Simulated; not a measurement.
All-electron atom: Ru5+ in [Kr] 4d2.75 5p0.25 (fractional occupations, a model configuration). Method: scalar-relativistic Kohn-Sham, exchange-only PBE, spin-polarised, spherical densities, finite nucleus; open shells are filled with parallel spins first (spin-orbit coupling, left out, can overturn this in heavy ions); Fermi nuclear charge, rms radius 4.4809 fm; computed with a radial shooting solver on a logarithmic mesh with Libxc functionals.

Unscreened Slater integrals over Kohn-Sham orbitals (cm^-1). They are taken over the spin-up orbitals. Empty in this configuration: 5s.

\begin{tabular}{lr}
integral & value \\ \hline
F0(5p,5p) & 78998 \\
F2(5p,5p) & 42975 \\
F0(5p,4d) & 95484 \\
F2(5p,4d) & 33091 \\
G1(5p,4d) & 12189 \\
G3(5p,4d) & 11371 \\
F0(5p,4p) & 98426 \\
F2(5p,4p) & 28354 \\
G0(5p,4p) & 6169.5 \\
G2(5p,4p) & 8178.8 \\
F0(5p,4s) & 99527 \\
G1(5p,4s) & 8736.7 \\
F0(5p,5s) & 83085 \\
G1(5p,5s) & 55652 \\
F0(4d,4d) & 151110 \\
F2(4d,4d) & 77579 \\
F4(4d,4d) & 51541 \\
F0(4d,4p) & 164580 \\
F2(4d,4p) & 83517 \\
G1(4d,4p) & 105390 \\
G3(4d,4p) & 65162 \\
F0(4d,4s) & 169580 \\
G2(4d,4s) & 78444 \\
F0(4d,5s) & 104350 \\
G2(4d,5s) & 17658 \\
F0(4p,4p) & 182840 \\
F2(4p,4p) & 96718 \\
F0(4p,4s) & 189960 \\
G1(4p,4s) & 129560 \\
F0(4p,5s) & 107970 \\
G1(4p,5s) & 9600.5 \\
F0(4s,4s) & 198140 \\
F0(4s,5s) & 109280 \\
G0(4s,5s) & 6527.9 \\
F0(5s,5s) & 88225 \\
\end{tabular}

Derived for the open shells (J is the average intra-shell exchange parameter used in DFT+U). 4d: Racah B = F2/49 - 5 F4/441 = 998.9 cm^-1, C = 35 F4/441 = 4091 cm^-1, C/B = 4.10, F4/F2 = 0.664, J = (F2 + F4)/14 = 9223 cm^-1. 5p: J = F2/5 = 8595 cm^-1.

Time and hardware: the calculation behind this needed 0.25 s (wall time) on one thread (processor not recorded).
